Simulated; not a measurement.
The numbers below are computed, except where a source is named.
Ionisation ladder of manganese, from Mn XXIII to Mn XXV. Each ion is in the ground configuration listed by NIST, and IE = E(next ion) - E(this ion), with E = 0 for the bare nucleus. Code: a radial shooting solver on a logarithmic mesh with Libxc functionals. Model: non-relativistic Kohn-Sham, LDA (Slater exchange, Perdew-Wang correlation), spin-unpolarised, spherical densities, point nucleus; without spin polarisation the odd electron is poorly described.

species   configuration  E (hartree)  IE, Delta-SCF (eV)  -e(HOMO) (eV)  HOMO  <r> HOMO (bohr)  IE, NIST (eV)    kind  error (eV)
Mn XXIII       [He] 2s1   -675.65760              1853.1         1813.9    2s            0.253         1879.9  theory       -26.7
Mn XXIV            [He]   -607.55642              8093.3         7908.1    1s           0.0611         8140.8  theory       -47.5
Mn XXV              1s1   -310.13357              8439.2         8275.8    1s           0.0603         8572.0  theory      -132.8

Reference values: NIST Atomic Spectra Database (exp. = measured, semi-emp. = semi-empirical, theory = theoretical value adopted there). The ionisation energy per charge of the ion left behind rises most, in proportion, at Mn XXIV ([He]), from 80.571 to 337.22 eV. Relativity is left out here; it binds the outer s electron of Mn24+ more strongly by about 73 eV or 0.85 % (one-electron estimate). Spin polarisation and multiplet splitting are left out, so open shells lie too high by an amount that depends on their filling.

Time and hardware: 3 timed runs behind this needed 0.02 s of wall time each, on one thread (processor not recorded).
